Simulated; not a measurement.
Stepwise reaction of `C[O][Sn]([NH2])([O]C)[O]C` with hydrogen, as a gas-phase model of exchange steps in deposition or etching. ΔE in kJ/mol.

Gas-phase electronic energies from the program, PBE0-D4/def2-TZVP geometries. CCSD(T)/CBS adds triple-zeta CCSD(T) − MP2 to the extrapolated MP2 energy (def2 sets, frozen cores). This one scheme is used for every species. Functionals use def2-TZVPP. B3LYP here is the variant with VWN-RPA as its local correlation; programs differ in this. def2 core potentials past Kr. For Sn outer-core shells are correlated without core-valence functions, which leaves a few kJ/mol of doubt a bond. Each species was taken in one conformer, which may not be the lowest.

```tsv
step	reaction	PBE-D4	B3LYP-D4	ωB97M-V	CCSD(T)/CBS
1	`C[O][Sn]([NH2])([O]C)[O]C` + H₂ → `C[O][SnH]([NH2])[O]C` + CH₃OH	5.8	6.5	2.1	10.7
3	`C[O][SnH2][NH2]` + H₂ → `[NH2][SnH3]` + CH₃OH	7.0	8.7	4.7	14.0
```

Give the row of step 2, `C[O][SnH]([NH2])[O]C` + H₂ → `C[O][SnH2][NH2]` + CH₃OH. (Estimate.)

The program gave:
```tsv
step	reaction	PBE-D4	B3LYP-D4	ωB97M-V	CCSD(T)/CBS
2	`C[O][SnH]([NH2])[O]C` + H₂ → `C[O][SnH2][NH2]` + CH₃OH	7.1	9.2	5.0	14.2
```

By hand: ΔE of the 3 steps together at CCSD(T)/CBS.

(10.7) + (14.2) + (14.0) = 38.9 kJ/mol, or 13.0 kJ/mol a step.

In ΔE the steps differ by no more than 3.5 kJ/mol. All are uphill at CCSD(T)/CBS. PBE-D4 differs from CCSD(T)/CBS by -7.1 to -4.9 kJ/mol a step. Only this route is followed, and other bonds may react first. Isolated molecules leave out the surface, adducts and barriers. Largest T1 diagnostic: 0.014.

Wall times of runs on species here (2 to 19 atoms): PBE-D4/def2-TZVPP single point (6 runs), 0.1 to 9 s each on 2 to 4 threads, plus one NVIDIA H100 GPU for 2 of the runs; PBE0-D4/def2-TZVP vibrational analysis (4 runs), 0.15 s to 2.2 min each on 2 to 4 threads. They ran on AMD EPYC 7R13 or Arm Neoverse V2 (where recorded). Some hosts and some GPUs were shared with other jobs. The program was a development build.
